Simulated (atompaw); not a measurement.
# PBE PAW (atompaw) dataset for Cm, scalar-relativistic all-electron reference.

Cm (Z = 96), PAW, made with atompaw 4.2.0.5 (PBE, scalar-relativistic). Core [Xe] 4f14 5d10, reference 5f6 6s2 6p6 6d2 7s2 7p0. Waves: 6s (bound): rc 2.00 bohr; 7s (bound): rc 2.40 bohr; 6p (bound): rc 2.20 bohr; 7p (bound, empty): rc 3.00 bohr; 6d (bound): rc 3.00 bohr; 6d channel at 3.3 Ry: rc 3.00 bohr; 5f (bound): rc 1.60 bohr; 5f channel at 0.9 Ry: rc 1.60 bohr. Local part: bessel scheme, radius 2.10 bohr. Core correction: smooth core density matched at 2.15 bohr. Augmentation charge: sinc compensation charge, radius 2.30 bohr; PAW radius 3.00 bohr; waves and projectors: custom rrkj gramschmidtortho.

**Question.** Does this generation succeed?

**Answer.** No. atompaw 4.2.0.5 stopped with "atompaw: The overlap operator has at least one negative eigenvalue!": the overlap operator built from these waves and projectors is not positive definite.

Cost: the atompaw run behind this lasted 18 s of wall time on one thread (processor not recorded).
